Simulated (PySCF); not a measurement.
Screening by computed properties: pick the candidate that meets the target.

Species are written as SMILES; each is one conformer at its optimised geometry, gas phase (atoms past krypton carry core potentials, spin–orbit coupling is left out); the electronic structure was computed with PySCF and density fitting.

Dipoles, sizes and rotational constants follow the conformer. The torsions of the flexible species, by atom-mapped SMILES:
- `[H]/[N:1]=[CH:2]\[c:3]1[cH:4][cH:5][cH:6][cH:7][cH:8]1`: N1–C2–C3–C4 0°

Task: Wanted: lowest singlet excitation above 4.6 eV (TDDFT B3LYP/def2-SVPD) and vertical ionisation energy above 9 eV (ΔSCF B3LYP/def2-SVPD), at PBE0-D3(BJ)/def2-SVP geometries. Which candidate meets both?
A. `C#CC1(F)CC1`
B. `[H]/N=C\c1ccccc1`
C. `[H][In]([H])[N]=C=O`
D. `C1(=CC=CC1)F`

Result: A. Computed values:
| species | lowest singlet excitation | vertical ionisation energy |
| --- | --- | --- |
| [H][In]([H])[N]=C=O | 4.18 eV | 9.97 eV |
| [H]/N=C\c1ccccc1 | 4.45 eV | 9.19 eV |
| C1(=CC=CC1)F | 4.85 eV | 8.46 eV |
| C#CC1(F)CC1 | 5.73 eV | 9.63 eV |

Task: Wanted: dipole moment below 2.2 D (B3LYP/def2-SVPD) and HOMO energy above -7 eV (B3LYP/def2-SVPD), at PBE0-D3(BJ)/def2-SVP geometries. Which candidate meets both?
A. `C=C1C(C)=C1F`
B. `C#CC1(F)CC1`
C. `[H][In]([H])[N]=C=O`
D. `C1C=C(CC=1)F`
E. `[H]/N=C\c1ccccc1`

Result: D. Computed values:
| species | dipole moment | HOMO energy |
| --- | --- | --- |
| C1C=C(CC=1)F | 1.21 D | -6.13 eV |
| C#CC1(F)CC1 | 1.91 D | -7.32 eV |
| C=C1C(C)=C1F | 2.45 D | -5.78 eV |
| [H]/N=C\c1ccccc1 | 3.09 D | -7.22 eV |
| [H][In]([H])[N]=C=O | 4.38 D | -7.64 eV |

Task: Wanted: lowest triplet excitation (Tamm–Dancoff) below 3.6 eV (TDA B3LYP/def2-SVPD) and HOMO–LUMO gap below 6 eV (B3LYP/def2-SVPD), at PBE0-D3(BJ)/def2-SVP geometries. Which candidate meets both?
A. `[H]/N=C\c1ccccc1`
B. `C#CC1(F)CC1`
C. `C=C1C(C)=C1F`
D. `O=C=[N][InH2]`

Result: A. Computed values:
```csv
species,lowest triplet excitation (Tamm–Dancoff),HOMO–LUMO gap
[H]/N=C\c1ccccc1,3.50 eV,5.43 eV
C=C1C(C)=C1F,3.69 eV,5.59 eV
O=C=[N][InH2],4.09 eV,5.17 eV
C#CC1(F)CC1,5.17 eV,7.26 eV
```

Time and hardware: 5 timed runs behind this (TDDFT B3LYP/def2-SVPD; inputs of 6 to 15 atoms) needed 26 s to 7.1 min of wall time each (median 32 s), on one thread (processor not recorded).
